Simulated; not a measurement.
The numbers below are computed, except where a source is named.
Correlation energies from several functionals, in hartree. Species: Tl+ [Hg]; Sg6+ [Rn] 5f14. Level of theory: non-relativistic Kohn-Sham, exchange-only PBE, spin-polarised, spherical densities, point nucleus (a radial shooting solver on a logarithmic mesh with Libxc functionals). Every spin shell is full or empty, so the densities are truly spherical. Functionals are evaluated on that one density, not self-consistently.

| functional | Tl+ | Sg6+ |
|---|---|---|
| PW92 | -8.3920 | -11.163 |
| VWN5 | -8.4261 | -11.206 |
| PZ | -8.3992 | -11.178 |
| Chachiyo | -8.3007 | -11.056 |
| PBE | -4.9413 | -6.7119 |
| P86 | -5.5517 | -7.5078 |
| AM05 | -7.9097 | -10.588 |
| TPSS | -4.9397 | -6.7088 |
| revTPSS | -4.9814 | -6.7505 |
| SCAN | -4.9774 | -6.7636 |
| r2SCAN | -4.9932 | -6.7603 |
| B95 | -6.1343 | -8.4601 |
| Tao-Mo | -4.8321 | -6.5969 |

Cost: of two timed runs behind this, the shorter needed 0.42 s of wall time and the longer 0.46 s, on one thread (processor not recorded).
